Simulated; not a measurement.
Reactions of `BN(C)[SiH2]N`.

Program: an electronic-structure code. Geometries: PBE0-D4/def2-TZVP. ΔE: electronic, gas phase. CCSD(T)/CBS adds triple-zeta CCSD(T) − MP2 to the extrapolated MP2 energy (def2 sets, frozen cores). This one scheme is used for every species. Each species was taken in one conformer, which may not be the lowest.

(1) Order these by ΔE at CCSD(T)/CBS, lowest first. (An estimate is asked.)
A. `BN(C)[SiH2]N` + disilane → `N[SiH2][SiH2][SiH3]` + `BNC`
B. `BN(C)[SiH2]N` + `N[SiH](N)O` → `N[SiH2]N[SiH](N)O` + `BNC`
C. `BN(C)[SiH2]N` + `NCN` → `NCN[SiH2]N` + `BNC`
D. `BN(C)[SiH2]N` + CH₄ → `BN(C)[SiH2]C` + NH₃
E. `BN(C)[SiH2]N` + `C[Si](O)(O)O` → `BO[Si](C)(O)O` + `CN[SiH2]N`

Largest T1 diagnostic: 0.013, for `[SiH3][SiH3]`.

Answers

(1) B (-32.3 kJ/mol), C (-14.1 kJ/mol), E (+7.8 kJ/mol), A (+49.2 kJ/mol), D (+58.8 kJ/mol).

Wall times of runs on species here: PBE0-D4/def2-TZVP vibrational analysis (9 runs), 1.7 s to 3.4 min each. They ran on 2 to 4 threads of various AMD EPYC and Arm Neoverse processors (where recorded). Some shared hosts; development build.
